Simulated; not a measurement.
PBE against FCI for [BFH]+, multiplicity 1. Each level is taken at its own relaxed geometries (where no basis is named, 6-31G; correlated levels with the program's default frozen cores; DFT functionals carry a dispersion term only where D3 is named).

The structure compared is the lowest at FCI among those that both levels reach and that pass the checks made (modes over 15 cm⁻¹, clear bonding, no singlet with degenerate open orbitals and, where defined, T1 under 0.022 for singlets or 0.03 for open shells and <S²> within 0.1 of the pure value). Its geometry at FCI:

```xyz
3

B     -0.0288    -0.0007     0.0002
F      1.2395     0.0268    -0.0092
H     -1.2106    -0.0262     0.0090
```
Charge +1, spin multiplicity 1.

```
quantity                                  HF  PBE  B3LYP (VWN5)    MP2    FCI
-------------------------------------  -----  ---  ------------  -----  -----
mean B–H bond (Å)                      1.162    ?         1.176  1.174  1.182
mean F–B bond (Å)                      1.248    ?         1.255  1.265  1.269
highest mode (cm⁻¹)                     3025    ?          2884   2931   2857
harmonic zero-point energy (kcal/mol)   8.77    ?          8.32   8.38   8.17
```

Question: Estimate the withheld PBE values from the levels shown.

Answer: 
- mean B–H bond (Å), PBE: 1.187
- mean F–B bond (Å), PBE: 1.264
- highest mode (cm⁻¹), PBE: 2818
- harmonic zero-point energy (kcal/mol), PBE: 8.09

PBE − FCI: mean B–H bond (Å) +0.005; mean F–B bond (Å) -0.005; highest mode (cm⁻¹) -38; harmonic zero-point energy (kcal/mol) -0.08.

The ab initio and DFT runs are restricted. FCI started from a stationary point reached with frozen-core CCSD(T)/6-31G. Only some starts were tried; other isomers or loose complexes may lie lower. Modes are matched by rank, not by symmetry. 

Full CI is exact within this basis and frozen core, and small bases are far from the limit. Differences are taken before rounding.
FCI: Full CI is exact only within this basis and frozen core, and gives the lowest state of the symmetry of its starting determinant.
Bonds are judged by distance (1.2 times the sum of covalent radii, 1.32 for bridging hydrogen, 1.5 where pieces are held stiffly; atoms across a flat four-ring of two O, N, S or halogen bridges, and doubly bridged s-block atoms, are not joined).
